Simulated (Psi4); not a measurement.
The aim was a calculation of hydrogen cyanide (CHN), singlet, geometry from GFN2-xTB with HF/cc-pVTZ in Psi4.

Psi4 was given this input:
```
memory 2 GB

molecule {
0 1
C    -0.00000000   -0.00000000   -0.49321914
N     0.00000000    0.00000000    0.64442884
H    -0.00000000   -0.00000000   -1.55168705
units bohr
}

set {
  basis cc-pvtz
}

energy('scf')
print_variables()
```

What the program printed (banner, timings and long lists left out):

```
   => Loading Basis Set <=

    Name: CC-PVTZ
    Role: ORBITAL
    Keyword: BASIS

         ---------------------------------------------------------
                                   SCF
               by Justin Turney, Rob Parrish, Andy Simmonett
                          and Daniel G. A. Smith
                              RHF Reference
         ---------------------------------------------------------

  ==> Geometry <==

    Molecular point group: c2v
    Full point group: C_inf_v

    Geometry (in Bohr), charge = 0, multiplicity = 1:

       Center              X                  Y                   Z               Mass
    ------------   -----------------  -----------------  -----------------  -----------------
         C            0.000000000000     0.000000000000    -0.550289658232    12.000000000000
         N            0.000000000000     0.000000000000     0.587358321768    14.003074004430
         H            0.000000000000     0.000000000000    -1.608757568232     1.007825032230

  Running in c2v symmetry.

  Rotational constants: A = ************  B =      5.43657  C =      5.43657 [cm^-1]
  Rotational constants: A = ************  B = 162984.35034  C = 162984.35034 [MHz]
  Nuclear repulsion =   45.774290299677588

  Charge       = 0
  Multiplicity = 1
  Electrons    = 14
  Nalpha       = 7
  Nbeta        = 7

  ==> Algorithm <==

  SCF Algorithm Type is DF.
  DIIS enabled.
  MOM disabled.
  Fractional occupation disabled.
  Guess Type is SAD.
  Energy threshold   = 1.00e-06
  Density threshold  = 1.00e-06
  Integral threshold = 1.00e-12

  ==> Primary Basis <==

  Basis Set: CC-PVTZ
    Blend: CC-PVTZ
    Number of shells: 26
    Number of basis functions: 74
    Number of Cartesian functions: 85
    Spherical Harmonics?: true
    Max angular momentum: 3

   => Loading Basis Set <=

    Name: (CC-PVTZ AUX)
    Role: JKFIT
    Keyword: DF_BASIS_SCF

  ==> Integral Setup <==

  SCF_SUBTYPE=INCORE selected. In-core MEM_DF algorithm will be used.
  Using in-core AOs.

  ==> MemDFJK: Density-Fitted J/K Matrices <==

    J tasked:                   Yes
    K tasked:                   Yes
    wK tasked:                   No
    Algorithm:                 Core
    Schwarz Cutoff:           1E-12
    Mask sparsity (%):       0.0000
    Fitting Condition:        1E-10

   => Auxiliary Basis Set <=

  Basis Set: (CC-PVTZ AUX)
    Blend: CC-PVTZ-JKFIT
    Number of shells: 60
    Number of basis functions: 188
    Number of Cartesian functions: 227
[...]
   @DF-RHF iter   1:   -89.32525288294786    1.83036e+00   2.61006e-02 ADIIS/DIIS
   @DF-RHF iter   2:   -89.56438510529144   -2.39132e-01   1.11289e-02 ADIIS/DIIS
   @DF-RHF iter   3:   -89.62165490226442   -5.72698e-02   1.27639e-03 ADIIS/DIIS
   @DF-RHF iter   4:   -89.62262695912584   -9.72057e-04   2.64228e-04 ADIIS/DIIS
   @DF-RHF iter   5:   -89.62268549364457   -5.85345e-05   5.72237e-05 DIIS
   @DF-RHF iter   6:   -89.62269199772071   -6.50408e-06   7.64352e-06 DIIS
   @DF-RHF iter   7:   -89.62269212997606   -1.32255e-07   1.30956e-06 DIIS
   @DF-RHF iter   8:   -89.62269213285519   -2.87913e-09   1.81207e-07 DIIS
  Energy and wave function converged.

  ==> Post-Iterations <==

    Orbital Energies [Eh]
    ---------------------

    Doubly Occupied:

[...]
       5A1    -0.444770

    Virtual:

[...]
      33A1    25.040636

    Final Occupation by Irrep:
             A1    A2    B1    B2
    DOCC [     5,    0,    1,    1 ]
    NA   [     5,    0,    1,    1 ]
    NB   [     5,    0,    1,    1 ]

  @DF-RHF Final Energy:   -89.62269213285519

   => Energetics <=

    Nuclear Repulsion Energy =             45.7742902996775882
    One-Electron Energy =                -208.2397876490699105
    Two-Electron Energy =                  72.8428052165371156
    Total Energy =                        -89.6226921328551924

Computation Completed

Properties will be evaluated at   0.000000,   0.000000,   0.000000 [a0]

Properties computed using the SCF density matrix

 Multipole Moments:

 ------------------------------------------------------------------------------------
     Multipole            Electronic (a.u.)      Nuclear  (a.u.)        Total (a.u.)
 ------------------------------------------------------------------------------------

 L = 1.  Multiply by 2.5417464519 to convert [e a0] to [Debye]
 Dipole X            :          0.0000000            0.0000000            0.0000000
 Dipole Y            :          0.0000000            0.0000000            0.0000000
 Dipole Z            :         -0.2204638           -0.7989873           -1.0194511
 Magnitude           :                                                    1.0194511

 ------------------------------------------------------------------------------------

  Variable Map:
  ----------------------------------------------------------------------------
[...]
  Array Variable Map:
  ----------------------------------------------------------------------------
[...]
[...]
```

Problem. What went wrong, and how is it mended?

Solution. Units bohr was typed over coordinates in ångström. The run ends without an error, but with the wrong result: -89.62269 Eh against -92.90967 Eh for the correct input (3.29 Eh). Signs: nuclear repulsion 45.77 Eh in place of 24.22 Eh. Mend: drop the line.
```diff
-units bohr
 }
```
